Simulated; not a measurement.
Question: Neutral neptunium: order these configurations by energy. All-electron calculation, Dirac Kohn-Sham, relativistic LDA (MacDonald-Vosko exchange, VWN5 correlation), spin-unpolarised, spherical densities, finite nucleus; Fermi nuclear charge, rms radius of each element as measured or else 0.836 A^(1/3) + 0.57 fm. Program: a radial shooting solver on a logarithmic mesh with Libxc functionals. Sub-shells are occupied by j as written (lower j first in brackets). [Rn] 5f(5/2: 4, 7/2: 0) 6d(3/2: 1, 5/2: 0) 7s1 7p(1/2: 1, 3/2: 0); [Rn] 5f(5/2: 4, 7/2: 0) 6d(3/2: 1, 5/2: 0) 7s2; [Rn] 5f(5/2: 4, 7/2: 0) 6d(3/2: 2, 5/2: 0) 7s1; [Rn] 5f(5/2: 4, 7/2: 0) 7s2 7p(1/2: 1, 3/2: 0); [Rn] 5f(5/2: 5, 7/2: 0) 6d(3/2: 1, 5/2: 0) 7s1; [Rn] 5f(5/2: 5, 7/2: 0) 7s1 7p(1/2: 1, 3/2: 0); [Rn] 5f(5/2: 5, 7/2: 0) 7s2.

Answer: From the lowest, in eV above it: [Rn] 5f(5/2: 5, 7/2: 0) 7s2 0.000; [Rn] 5f(5/2: 4, 7/2: 0) 6d(3/2: 1, 5/2: 0) 7s2 0.899; [Rn] 5f(5/2: 5, 7/2: 0) 6d(3/2: 1, 5/2: 0) 7s1 2.175; [Rn] 5f(5/2: 4, 7/2: 0) 7s2 7p(1/2: 1, 3/2: 0) 2.265; [Rn] 5f(5/2: 5, 7/2: 0) 7s1 7p(1/2: 1, 3/2: 0) 2.553; [Rn] 5f(5/2: 4, 7/2: 0) 6d(3/2: 2, 5/2: 0) 7s1 2.731; [Rn] 5f(5/2: 4, 7/2: 0) 6d(3/2: 1, 5/2: 0) 7s1 7p(1/2: 1, 3/2: 0) 3.677.

Run times: 7 timed runs behind this took 0.54 to 11 s of wall time each (median 0.6 s), on one thread (processor not recorded).
